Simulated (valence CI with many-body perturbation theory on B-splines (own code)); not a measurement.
The numbers below are computed, except where a source is named.
# Run record, Ts14+

Method: configuration interaction combined with many-body perturbation theory (CI+MBPT): three valence electrons over a frozen Dirac-Fock core [Rn] 5f14, a basis of 6 s, 6 p, 5 d, 5 f, 1 g functions for each j, with the one-electron correlation potential Σ1 (screened to all orders), the two-electron term Σ2, the three-electron term Σ3, Breit, model QED; selected single and double excitations, second order for the rest, scaled by the run's own slope (own B-spline code, finite nucleus).

Command, and the settings that its task file holds:

```sh
python run_cv.py task.json out
```

```
atom Ts  Z=117  mass_number=294  rms_radius_fm=6.1289
core [Rn] 5f14
valence 6d3
avg = 1
basis = S
breit = 1
cap = 10000
capref = 1200
cscale = 1
de = 0.0
dress = 0
eps = 2e-08
extrap = 1
h = 0.27
hh = 1
l2 = 3
lcore = 6
maxit = 1
n2 = 5
natural = 1
nlev = 20
nno = [3, 3, 3, 3, 1]
nroot = 26
nsp = [3, 3, 2, 2, 0]
pt2 = 1
qed = 1
rpa = 1
s1 = 1
s2 = 1
s3 = 1
screen = 1
tol = 2e-05
whole = 1
```

It took 72 s on 1 thread of Arm Neoverse V1 (shared host).

Log. The first blocks belong to the next ion, which gives the ionisation energy. Fields: 2J, parity (1 odd), roots, reference size, generating configurations, candidates as configurations/state functions, variational space P, stored matrix elements, Davidson steps; e2 is the range of second-order energies in hartree. The first line gives the box (bohr), its intervals, the orbitals and the steps of their self-consistent field. Window is the range of levels sought, series limit the energy at which the first omitted orbital would enter, core excitation an estimate of the first excitation out of the core, left out the lowest levels not solved, and shifts from estimates the range by which levels moved from their first estimate, all in cm⁻¹.

```
rmax 12.0 intervals 61 orbitals 40 references ['6d3', '6d2 7s', '6d 7s2', '6d2 7p', '6d2 6f'] scf 5 t 1.9
2J=4 par=0 roots 2 ref 42 generators 2 cand 293/293 P 286/286 nnz 0 it 0
2J=4 par=0 roots 2 ref 42 generators 10 cand 49/49 P 323/323 nnz 0 it 0
   second order: generators 18 cand 12/12 e2 -0.00000 -0.00000
2J=0 par=0 roots 2 ref 17 generators 4 cand 108/108 P 125/125 nnz 0 it 0
   second order: generators 19 cand 0/0 e2 -0.00000 -0.00000
reference levels 281, estimated 30, window 277308 1/cm; series limit 716566, core excitation 501111
2J=3 par=0 roots 7 ref 32 generators 10 cand 588/1284 P 973/2201 nnz 0 it 1
2J=3 par=0 roots 7 ref 32 generators 28 cand 1969/4359 P 1217/2743 nnz 1.4e+06 it 1
   second order: generators 47 cand 2837/6296 e2 -0.00001 -0.00000
2J=5 par=0 roots 7 ref 34 generators 7 cand 674/1676 P 985/2550 nnz 1.4e+06 it 1
2J=5 par=0 roots 7 ref 34 generators 27 cand 2118/5463 P 1243/3173 nnz 1.9e+06 it 1
   second order: generators 49 cand 2852/7509 e2 -0.00001 -0.00000
2J=7 par=0 roots 4 ref 24 generators 4 cand 306/644 P 831/2142 nnz 0 it 1
2J=7 par=0 roots 4 ref 24 generators 14 cand 1660/4542 P 1001/2622 nnz 1.5e+06 it 1
   second order: generators 31 cand 2149/5767 e2 -0.00001 -0.00000
2J=1 par=0 roots 3 ref 18 generators 5 cand 234/322 P 807/1247 nnz 0 it 0
2J=1 par=0 roots 3 ref 18 generators 16 cand 1461/2216 P 1027/1576 nnz 0 it 1
   second order: generators 33 cand 2263/3445 e2 -0.00001 -0.00000
2J=9 par=0 roots 4 ref 16 generators 5 cand 197/412 P 781/1766 nnz 0 it 1
2J=9 par=0 roots 4 ref 16 generators 16 cand 1442/3925 P 936/2162 nnz 0 it 1
   second order: generators 38 cand 2234/5786 e2 -0.00001 -0.00000
2J=11 par=0 roots 1 ref 6 generators 1 cand 207/388 P 348/761 nnz 0 it 0
2J=11 par=0 roots 1 ref 6 generators 5 cand 1374/3313 P 476/1093 nnz 0 it 0
   second order: generators 12 cand 1308/3065 e2 -0.00001 -0.00001
left out: unestimated 409039, estimated 353873, shifts from estimates -13 to 12
operators 10.1
```

The Davidson iterations stopped at their limit. The settings are bad on purpose, so the numbers may not be properties of the ion.

No measured levels were compared; by estimate terms of the open shell hold to 2 to 4 % of their energy, and close levels can change places. Only levels of the ground parity were solved; by the run's estimate the other parity begins above the list, which can be wrong where configurations are misplaced. The start configuration was taken from a lighter ion of the sequence.

```
Valence energy                            : -29.68884 hartree
Ionisation energy                         : 248.72 eV
Reference configurations for the orbitals : 6d3, 6d2 7s, 6d 7s2, 6d2 7p, 6d2 6f
Radial orbitals                           : 40
Box radius                                : 12.02 bohr
Largest variational space                 : 3173
Lowest levels                             : (6d3/2^3) J=3/2 0.0, (6d3/2^2 6d5/2) J=5/2 [a] 59013, (6d3/2^2 6d5/2) J=3/2 65542, (6d3/2^2 6d5/2) J=7/2 71353, (6d3/2^2 6d5/2) J=1/2 71484, (6d3/2^2 6d5/2) J=9/2 72249, (6d3/2^2 6d5/2) J=5/2 [b] 97897, (6d3/2 6d5/2^2) J=7/2 [a] 129200, (6d3/2 6d5/2^2) J=9/2 134960, (6d3/2 6d5/2^2) J=3/2 [a] 139480, (6d3/2 6d5/2^2) J=1/2 141560, (6d3/2 6d5/2^2) J=5/2 [a] 144860, (6d3/2 6d5/2^2) J=11/2 146550, (6d3/2 6d5/2^2) J=5/2 [b] 154180 cm⁻¹
```

Levels are named by their leading jj configuration (3d3/2^4 stands for four electrons in 3d with j = 3/2), which in mixed levels can hold well under half, so a name can repeat and another be missing. Letters in brackets count levels of one name in rising energy.
